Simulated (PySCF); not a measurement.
Isomers of C7H8O2S, one GFN2-xTB conformer each. Single-point energies are computed at PBE0/pcSseg-1 (PySCF, gas phase, no added dispersion term), electronic only.

```json
{"SMILES": "O=C(O)CCc1cccs1", "GFN2-xTB relative energy (kJ/mol)": "0.0"}
{"SMILES": "CS(=O)(=O)c1ccccc1", "GFN2-xTB relative energy (kJ/mol)": "100.2"}
{"SMILES": "c1csc(C2OCCO2)c1", "GFN2-xTB relative energy (kJ/mol)": "41.1"}
{"SMILES": "C#CC1=CS(=O)(=O)CCC1", "GFN2-xTB relative energy (kJ/mol)": "266.6"}
```

Conformers: `[O:1]=[C:2]([OH:3])[CH2:4][CH2:5][c:6]1[cH:7][cH:8][cH:9][s:10]1` with O1–C2–O3–H 0°, O1–C2–C4–C5 32°, C2–C4–C5–C6 67°, C4–C5–C6–C7 -99°; `[CH3:1][S:2](=[O:3])(=[O:4])[c:5]1[cH:6][cH:7][cH:8][cH:9][cH:10]1` with C1–S2–C5–C6 89°; `[cH:1]1[cH:2][s:3][c:4]([CH:5]2[O:6][CH2:7][CH2:8][O:9]2)[cH:10]1` with S3–C4–C5–O6 127°, C4–C5–O6–C7 -85°, C5–O6–C7–C8 -30°, O6–C7–C8–O9 13°, C7–C8–O9–C5 10°; `[CH:1]#[C:2][C:3]1=[CH:4][S:5](=[O:6])(=[O:7])[CH2:8][CH2:9][CH2:10]1` with C3–C4–S5–O6 100°, C4–S5–C8–C9 48°, S5–C8–C9–C10 -72°, C8–C9–C10–C3 57°.

Problem. What does PBE0/pcSseg-1 give for the same structures?

Solution. 
```
              SMILES  PBE0/pcSseg-1 E (Eh)  PBE0/pcSseg-1 (kJ/mol)  GFN2-xTB (kJ/mol)  point group
     O=C(O)CCc1cccs1            -819.53210                     0.0                0.0           C1
    c1csc(C2OCCO2)c1            -819.48120                   133.7               41.1           C1
  CS(=O)(=O)c1ccccc1            -819.45002                   215.5              100.2           Cs
C#CC1=CS(=O)(=O)CCC1            -819.35962                   452.9              266.6           C1
```

Both levels put the same isomer lowest; measured from each level's own lowest isomer, the values differ by up to 186.3 kJ/mol (C#CC1=CS(=O)(=O)CCC1: 266.6 against 452.9). As drawn, the lowest has an aromatic ring, a C=O bond and an O–H bond, which the highest lacks; the highest has a C≡C bond, an S=O bond and a C=C bond outside aromatic rings, which the lowest lacks.

Problem. Which frontier levels, dipoles and rotational constants go with these structures?

Solution. 
```
              SMILES  HOMO (eV, PBE0/pcSseg-1)  LUMO (eV)  dipole (D)       A, B, C (MHz)
     O=C(O)CCc1cccs1                     -6.68      -0.39        1.10  2126, 737.1, 684.0
    c1csc(C2OCCO2)c1                     -6.85      -0.52        1.66  2521, 915.5, 775.0
  CS(=O)(=O)c1ccccc1                     -8.06      -1.29        5.16  2544, 821.7, 729.4
C#CC1=CS(=O)(=O)CCC1                     -7.66      -1.73        5.43  2197, 845.6, 704.6
```

Time and hardware: 4 timed runs behind this (PBE0/pcSseg-1 NMR shielding; inputs of 18 atoms) took 35 to 50 s of wall time each, on one thread of Arm Neoverse V1 (where recorded). Some hosts were shared with other jobs.
